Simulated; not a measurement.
Compare A (`C[SiH2][AlH][CH2]O`) with its isomer B (`[CH3][AlH][O]C[SiH3]`).

Calculated with an electronic-structure code (gas phase, PBE0-D4/def2-TZVP geometries, no zero-point term in ΔE). CCSD(T)/CBS adds triple-zeta CCSD(T) − MP2 to the extrapolated MP2 energy (def2 sets, frozen cores). Functionals use def2-TZVPP. B3LYP here is the variant with VWN-RPA as its local correlation; programs differ in this. One conformer a species, not always the lowest.

A:

```xyz
14

C    -0.5713    0.7855    1.9621
Si   -0.6858   -0.9741    1.3046
Al   -0.3238   -1.1331   -1.1197
C     0.8023    0.2116   -2.0336
O     1.2857    1.1614   -1.0861
H    -0.6227    0.8025    3.0529
H     0.3671    1.2412    1.6409
H    -1.3880    1.3969    1.5716
H    -1.9944   -1.5795    1.6996
H     0.3591   -1.8165    1.9690
H    -0.9157   -2.2950   -2.0394
H     0.2184    0.6985   -2.8323
H     1.6309   -0.3017   -2.5491
H     1.8383    1.8023   -1.5405
```

B:

```xyz
14

C    -1.312   -1.165   -2.432
Al   -1.006   -1.020   -0.522
O     0.471   -0.364   -0.006
C     0.993   -0.073    1.267
Si    1.148    1.799    1.482
H    -1.515   -2.201   -2.721
H    -0.454   -0.813   -3.009
H    -2.186   -0.581   -2.734
H    -2.025   -1.469    0.610
H     0.369   -0.484    2.076
H     1.981   -0.539    1.375
H     1.687    2.126    2.832
H    -0.199    2.417    1.336
H     2.048    2.366    0.446
```

Q: Which is lower in electronic energy at CCSD(T)/CBS, and by how much? (Estimate.)

A: The calculation gave: B, by 34.7 kcal/mol.

Q: Give E(B) − E(A) in kcal/mol with CCSD(T)/def2-TZVPP, B3LYP-D4, B3LYP, B2PLYP, r2SCAN-D4, PBE-D4, CCSD/def2-TZVPP. (Best estimate.)

A: The calculation gave: CCSD(T)/def2-TZVPP -34.9, B3LYP-D4 -35.7, B3LYP -35.8, B2PLYP -36.7, r2SCAN-D4 -34.9, PBE-D4 -30.4, CCSD/def2-TZVPP -35.2. None reverses the order clearly.

Largest T1 diagnostic: 0.012.

In def2-TZVPP, CCSD(T) changes the Hartree–Fock value by +3.1 kcal/mol (the triples alone add +0.3 kcal/mol) and MP2 changes it by +0.9 kcal/mol.

Wall-clock times of runs on species here (14 atoms): PBE-D4/def2-TZVPP single point (2 runs), 3.4 to 3.5 s each; PBE0-D4/def2-TZVPP single point (2 runs), 4.5 to 5.5 s each; r2SCAN-D4/def2-TZVPP single point (2 runs), 7 s each; B3LYP-D4/def2-TZVPP single point (2 runs), 7.5 to 9.5 s each; PBE0-D4/def2-TZVP relaxation (2 runs), 57 s to 2.2 min each; CCSD(T)/def2-TZVPP single point (2 runs), 15 to 17 min each. They ran on 4 threads of Arm Neoverse V1. The hosts were shared with other jobs. The program was a development build.
